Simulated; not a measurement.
Reactions of `BCl`.

Computed with an electronic-structure code on PBE0-D4/def2-TZVP structures; ΔE is electronic, products minus reactants. CCSD(T)/CBS is the MP2 limit (def2-TZVPP, def2-QZVPP) plus CCSD(T) − MP2 in def2-TZVPP, frozen cores. Small cases extrapolate CCSD(T) itself. Functionals use def2-TZVPP. B3LYP here is the variant with VWN-RPA as its local correlation; programs differ in this. No spin–orbit coupling; open shells (•) take unrestricted orbitals. Spin–orbit coupling would lower the free atoms: a little for Cl. def2 core potentials past Kr. Bonds to Ge, Sn, Te are less sure, by a few kJ/mol each and by 10 to 20 or more in all where they break to atoms, as the def2 sets lack core-valence functions. Scalar relativity is left out up to krypton. One conformer a species, not always the lowest.

```
                                                        reaction  r2SCAN-D4 (kcal/mol)  PBE-D4 (kcal/mol)  B3LYP-D4 (kcal/mol)  CCSD(T)/CBS(def2) (kcal/mol)
             `BCl` + `[OH][AlH][CH2]S` → `B[O][AlH][CH2]S` + HCl                 -10.2               -9.5                -11.9                         -10.4
`BCl` + `C[O][Sn]([OH])([F])[F]` → `COBCl` + `[OH][SnH]([F])[F]`                 -34.9              -34.9                -34.7                         -32.3
                            `BCl` + `NC(=O)S` → `BNC(=O)S` + HCl                  -6.8               -6.8                 -7.5                          -7.6
                                          `BCl` → `[BH2]`• + Cl•                 126.7              130.6                125.1                         128.5
                         `BCl` + `CNC(O)F` → `OC(F)BCl` + CH₃NH₂                   0.2               -1.4                 -0.8                          -0.2
                             `BCl` + `N#COCF` → `N#CBCl` + `OCF`                 -31.7              -31.2                -31.9                         -34.1
                 `BCl` + `[OH][GeH2][F]` → `B[O][GeH2][F]` + HCl                  -9.5               -9.0                -10.7                         -10.2
                              `BCl` + `NC(F)S` → `BNC(F)S` + HCl                  -9.3               -9.8                -10.3                         -10.4
                                   `BCl` + H₂Te → `B[TeH]` + HCl                   4.0                3.0                  5.0                           3.2
                            `BCl` + `COB(F)Cl` → `BB(F)OC` + Cl₂                  92.1               86.9                 88.1                          90.0
```

Largest T1 diagnostic: 0.016, for `BNC(=O)S`.

Extrapolated directly: `BCl` → `[BH2]`• + Cl•.

Wall-clock times of runs on species here (2 to 11 atoms): PBE-D4/def2-TZVPP single point (25 runs), 0.25 to 3.5 s each on 2 to 4 threads; B3LYP-D4/def2-TZVPP single point (25 runs), 0.25 to 7.5 s each on 2 to 4 threads; r2SCAN-D4/def2-TZVPP single point (25 runs), 0.6 to 7 s each on 2 to 4 threads; MP2/def2-QZVPP single point (17 runs), 4.2 to 28 s each on 2 to 4 threads, plus one NVIDIA H100 GPU for one of the runs; PBE0-D4/def2-TZVP relaxation (25 runs), 0.65 s to 1.7 min each on 2 to 4 threads, plus one NVIDIA H100 GPU for one of the runs; PBE0-D4/def2-TZVP vibrational analysis (21 runs), 1.5 s to 2.7 min each on 2 threads, plus one NVIDIA H100 GPU for one of the runs. They ran on various AMD EPYC, Arm Neoverse and Intel Xeon processors (where recorded). Some hosts and some GPUs were shared, so the times are rough. The program was a development build.
